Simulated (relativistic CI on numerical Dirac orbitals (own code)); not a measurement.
# Line list: Forbidden lines, Hs⁹⁶⁺

These numbers are calculated, not measured: Dirac-Coulomb-Breit CI, orbitals from a KLI potential per configuration, QED by a radiative potential, unscaled Slater integrals (own radial code, finite nucleus).

Configuration list (outside the closed core [Ne]): 3s2, 3s.3p, 3p2, 3s.3d, 3d2, 3p.3d, 3p.4s, 3s.4s, 3d.4s, 3s.4p, 3s.4d, 3s.4f, 3s.5s, 3s.5p, 4s2, 3s.5d. Levels of other configurations are missing.

```tsv
λ vac (nm)	Lower	Upper	Type	A (s⁻¹)	gf	Branching (%)
0.34222	3s.3d 1D_2 [14]	3d2 1S_0 [35]	E2	1.47e+11	2.58e-04	2.4
0.34505	3s.3p 3P°_1 [3]	3p.3d 3F°_3 [16]	E2	6.91e+10	8.63e-04	3.4
0.34533	3s2 1S_0 [1]	3s.3d 1D_2 [14]	E2	8.68e+10	7.76e-04	2.3
0.34550	3s.3d 3D_3 [13]	3d2 3F_4 [33]	E2	9.00e+10	1.45e-03	2.1
0.34642	3s.3d 1D_2 [14]	3d2 1D_2 [34]	E2	1.10e+11	9.92e-04	2.3
0.39877	3s.3p 3P°_0 [2]	3p.3d 3F°_2 [11]	E2	1.27e+10	1.52e-04	9.5
0.40237	3s.3p 3P°_1 [3]	3p.3d 3F°_2 [11]	E2	1.81e+10	2.19e-04	13.4
0.49838	3s.3p 3P°_0 [2]	3s.3p 3P°_2 [5]	E2	5.08e+09	9.45e-05	6.9
0.50402	3s.3p 3P°_1 [3]	3s.3p 3P°_2 [5]	E2	7.46e+09	1.42e-04	10.1
0.50402	3s.3p 3P°_1 [3]	3s.3p 3P°_2 [5]	M1	6.06e+10	1.15e-03	82.4
```

Terms are leading LS components. Brackets give the number of a level in order of energy, since labels repeat. The list gives strong lines, with weight on those to low levels. Levels whose partners in the same complex of configurations lie outside the list can be far off, and so can their lines. Rates are taken at the computed energies, electric ones in the length gauge.

At this charge energies of transitions that change n are usually good to better than 1 %, and those within a shell (Δn = 0) to a few per cent.

Task: From the table, what is the radiative lifetime of 3s.3p 3P°_2?

Result: The listed rates from this level add up to about 7.32e+10 s⁻¹, 99 % of its decay; with all channels τ = 1.36e-11 s.

LS names give the leading component of a level, which can be under half, so a name can repeat, a term be missing and a line seem to break the LS rules.

The calculation behind this needed 0.45 s of wall time on one thread (processor not recorded).
